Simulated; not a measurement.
Compare A (`C=[N][AlH][SiH3]`) with its isomer B (`C[SiH]1[NH][AlH]1`).

Gas-phase electronic energies from the program, PBE0-D4/def2-TZVP geometries. CCSD(T)/CBS is the MP2 limit (def2-TZVPP, def2-QZVPP) plus CCSD(T) − MP2 in def2-TZVPP, frozen cores. Functionals use def2-TZVPP. B3LYP here is the variant with VWN-RPA as its local correlation; programs differ in this. One conformer a species, not always the lowest.

(1) Which isomer does CCSD(T)/CBS put lower? Give the gap. (An estimate is asked.)

(2) Give E(B) − E(A) in kcal/mol with PBE-D4, B3LYP, r2SCAN-D4, B2PLYP, HF/def2-TZVPP, ωB97M-V, CCSD(T)/def2-TZVPP. (Estimate.)

(3) Does the order hold for the free energy at 298.15 K (harmonic terms from PBE0-D4)? (An estimate is asked.)

Largest T1 diagnostic: 0.015.

## Answers

(1) The calculation gave: B, by 22.0 kcal/mol.

(2) The calculation gave: PBE-D4 -21.3, B3LYP -16.5, r2SCAN-D4 -22.8, B2PLYP -19.2, HF/def2-TZVPP -11.4, ωB97M-V -22.6, CCSD(T)/def2-TZVPP -20.1. None reverses the order clearly.

(3) The calculation gave: Yes: G(B) − G(A) = -16.1 kcal/mol, for one conformer each. Modes under 60 cm⁻¹, often nearly free rotors, make the harmonic entropy too high.

Leaving LDA and LC-ωPBE aside and taking each functional with its dispersion term where it has one, the values, not all of them listed here, spread over 9.6 kcal/mol, from PBE-QIDH to BLYP-D4. LDA lies −6.8 kcal/mol from PBE without D4. From BLYP to BHLYP (50 % exact exchange), in def2-TZVPP and without D4, E(B) − E(A) moves by −3.8 kcal/mol.

Wall-clock times of runs on species here (10 atoms): BLYP-D4/def2-TZVPP single point (2 runs), 2.2 to 2.8 s each; PBE0-D4/def2-TZVPP single point (2 runs), 2.9 to 3.1 s each; MP2/def2-QZVPP single point (2 runs), 20 to 22 s each; PBE0-D4/def2-TZVP relaxation (2 runs), 26 s to 3.9 min each. They ran on 2 threads of Arm Neoverse V2 or Intel Xeon 6975P-C. The hosts were shared with other jobs. The program was a development build.
